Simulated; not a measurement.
Problem. Charge is removed step by step from the 3p (averaged over the sub-levels emptied) level of the potassium ion K+, starting from [Ar]. Code: a radial shooting solver on a logarithmic mesh with Libxc functionals. Model: Dirac Kohn-Sham, PBE, spin-unpolarised, spherical densities, finite nucleus; Fermi nuclear charge, rms radius 3.4349 fm. At the starting occupation the eigenvalue is -24.882 eV. Estimate the energy to remove one whole electron from this level, the eigenvalue at the end, and how far E(n) bends from a straight line.

Solution. Delta-SCF 31.933 eV; final eigenvalue -39.208 eV; the deviation from the straight line is -1.791 eV at 0.5 electron removed, the largest on the grid computed. Slater's transition state (half an electron removed) gives 31.878 eV. Integrating minus the eigenvalue over the occupation (Janak's theorem) gives 31.933 eV. The mean slope of the eigenvalue, de/dn, is 14.3 eV per electron. Ionisation energy of K+ in the NIST Atomic Spectra Database: 31.625 eV (measured).

Beside tabulated values, note that spin-unpolarised runs miss the spin-polarisation part of the exchange energy of open shells.

Run times: 5 timed runs behind this took 0.06 s of wall time each, on one thread (processor not recorded).
